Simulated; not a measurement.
The numbers below are computed, except where a source is named.
Co2+, 25 electrons, occupied as [Ar] 3d7. Code: a radial shooting solver on a logarithmic mesh with Libxc functionals. Model: non-relativistic Kohn-Sham, LDA (Slater exchange, Perdew-Wang correlation), spin-polarised, spherical densities, point nucleus; open shells are filled with parallel spins first.

Unscreened Slater integrals over Kohn-Sham orbitals (eV). They are taken over the spin-up orbitals.

integral    value
F0(3d,3d)  25.260
F2(3d,3d)  11.546
F4(3d,3d)  7.1551
F0(3d,3p)  27.359
F2(3d,3p)  12.810
G1(3d,3p)  15.862
G3(3d,3p)  9.5828
F0(3d,3s)  27.865
G2(3d,3s)  11.976
F0(3p,3p)  30.029
F2(3p,3p)  14.976
F0(3p,3s)  30.619
G1(3p,3s)  20.247
F0(3s,3s)  31.264

Derived for the open shells (J is the average intra-shell exchange parameter used in DFT+U). 3d: Racah B = F2/49 - 5 F4/441 = 0.1545 eV, C = 35 F4/441 = 0.5679 eV, C/B = 3.68, F4/F2 = 0.620, J = (F2 + F4)/14 = 1.336 eV.

The calculation behind this took 0.13 s of wall time on one thread (processor not recorded).
